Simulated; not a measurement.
# A barrier at the coupled-cluster level

Start structure (GeH₃F, closed shell), relaxed at PBE0-D4/def2-TZVP:

Ge1  (-0.888, -0.475, 0.419)
F2  (0.068, -1.742, -0.348)
H3  (0.563, 1.109, -0.504)
H4  (-0.021, 1.122, -0.993)
H5  (0.279, -0.013, 1.426)
(Å)

The step: GeHF ([F][GeH]) + H₂ → GeH₂ + HF; bonds formed: Ge1–H4, F2–H3; bonds broken: Ge1–F2, H3–H4. Computed with an electronic-structure code (basis: def2-TZVPP and def2-QZVPP); correlated methods freeze the cores. Filled d shells of the heavier atoms are correlated. The def2 sets are not built for correlating such inner shells, so the correlated values are less sure here. Extrapolation: Hartree–Fock as exp(−7.88 √X), correlation as X^−2.97. Energies below are by CCSD(T) at an estimated basis limit (MP2 extrapolated from triple and quadruple zeta, plus CCSD(T) − MP2 in triple zeta).

(1) What are the electronic barrier and the energy of the step, from the start structure to the end structure? (An estimate is asked for; the value comes from the calculation.)

No T1 diagnostic of these runs exceeds 0.014.

Results:

(1) Computed: Barrier 116.6 kJ/mol; step energy 66.6 kJ/mol (uphill); reverse barrier, their difference, 50.0 kJ/mol. Barrier and step energy count from the start structure, the reverse barrier from the end structure.

The saddle point: One imaginary mode of 1088i cm⁻¹.
```json
{"pair": "Ge1–H4", "start (Å)": "2.30", "saddle (Å)": "1.79", "end (Å)": "1.60"}
{"pair": "F2–H3", "start (Å)": "2.90", "saddle (Å)": "1.20", "end (Å)": "0.93"}
{"pair": "Ge1–F2", "start (Å)": "1.76", "saddle (Å)": "2.04", "end (Å)": "2.39"}
{"pair": "H3–H4", "start (Å)": "0.76", "saddle (Å)": "1.01", "end (Å)": "2.39"}
```

Zero-point energy (harmonic, PBE0-D4): ZPE is 56.8 kJ/mol at the start and 57.6 kJ/mol at the saddle, so the barrier goes from 116.6 to 117.3 kJ/mol.

Labels in which every atom is bracketed show which atoms are joined, not bond orders.

For scale, one of the runs: CCSD(T)/def2-TZVPP, 121 basis functions, launched by `dft run in.yaml --threads 2 --pin off --events-out ev --progress --plain --max-ram 4352MiB`. The run took about 4 s on 2 CPU threads of an Intel Xeon 6975P-C (shared host).
